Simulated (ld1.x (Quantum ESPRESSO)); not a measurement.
## Logarithmic derivatives: neptunium, TM

| Quantity | Value |
| --- | --- |
| Element | Np (Z = 93) |
| Generator | ld1.x (Quantum ESPRESSO) 7.5 |
| Type | norm-conserving Troullier–Martins (Kleinman–Bylander form) |
| Functional | PBE |
| Relativity | fully relativistic |
| Frozen core | [Rn] |
| Valence charge | 7 |
| Reference configuration | 5f4 6d1 7s2 7p0 |
| Partial waves | 7s (bound): rc 3.70 bohr; 7p (bound, empty): rc 4.10 bohr; 5f (bound): rc 1.35 bohr; 6d (bound): rc 2.50 bohr |
| Local potential | the d channel |
| Core correction | a·sin(br)/r model core, default radius (core density twice the valence density) |

Open shells are filled in proportion to 2j + 1 (rel_dist='average').

The phase is arctan(r·u′/u) with u = r·R(r), unwrapped; energies in Ry, scanned from -2 to 5 Ry. A pole is an energy at which the radial function vanishes at the test radius. The pseudo phase is shifted by a multiple of π to meet the all-electron one at the reference energy, and phase errors are pseudo minus all-electron; the curves can meet again beyond the range given. Levels narrower than the energy grid can be missing from the lists of poles. Where the grid stepped over a known ghost or core level, its pole and its step of π were put in at the level’s energy.

```
channel  radius (bohr)  reference energy (Ry)  poles, all-electron      poles, pseudo  unbroken range about the reference energy with phases within 0.05 rad  phase error 1 Ry above the reference energy (rad)
      s           4.48                  -0.32           0.16, 3.15  -0.34, 0.18, 2.89                                                            -0.3 to 1.2                                             +0.015
   p1/2           4.48                  -0.12           0.68, 3.83   0.46, 1.06, 4.08                                                              below 0.4                                             -3.013
   p3/2           4.48                  -0.07    -1.58, 1.02, 4.40   0.09, 1.18, 3.98                                                            -1.5 to 0.0                                             -3.104
   d3/2           4.48                  -0.19          -0.02, 2.18         0.02, 2.20                                       not even at the reference energy                                             +0.175
   d5/2           4.48                  -0.15           0.05, 2.28         0.02, 2.20                                       not even at the reference energy                                             -0.153
   f5/2           4.48                  -0.34    -0.33, 1.57, 4.29  -0.33, 1.64, 4.71                                                              below 0.6                                             +0.069
   f7/2           4.48                  -0.27    -0.26, 1.59, 4.33  -0.26, 1.66, 4.74                                                              below 0.6                                             +0.070
```

Note: ghost state, extra bound levels that the all-electron valence spectrum of the same l lacks: s at -4.7 eV. A true bound ghost makes a file unfit for plane-wave use. The potential misses its own reference levels by up to 0.3 eV.

Phases in the s channel:

```csv
E (Ry),all-electron,pseudo
-2.00,1.390,4.531
-1.76,1.373,4.513
-1.52,1.350,4.490
-1.28,1.316,4.456
-1.04,1.261,4.399
-0.80,1.147,4.282
-0.56,0.766,3.886
-0.32,-0.853,-0.853
-0.08,-1.420,-1.412
0.16,-1.572,-1.563
0.40,-1.656,-1.646
0.64,-1.730,-1.716
0.88,-1.824,-1.803
1.12,-2.000,-1.958
1.36,-2.547,-2.428
1.60,-3.871,-3.817
1.84,-4.359,-4.368
2.08,-4.516,-4.532
2.32,-4.593,-4.612
2.56,-4.641,-4.662
2.80,-4.675,-4.699
3.04,-4.702,-4.733
3.28,-4.725,-4.767
3.52,-4.748,-4.810
3.76,-4.771,-4.877
4.00,-4.798,-5.030
4.24,-4.832,-5.864
4.48,-4.882,-7.419
4.72,-4.971,-7.661
4.96,-5.188,-7.742
```

The phases are scanned on a grid, which can step over a narrow ghost, so a range of agreement may be shorter than given.

Cost: the calculation behind this took 3.3 s on one thread (processor not recorded).
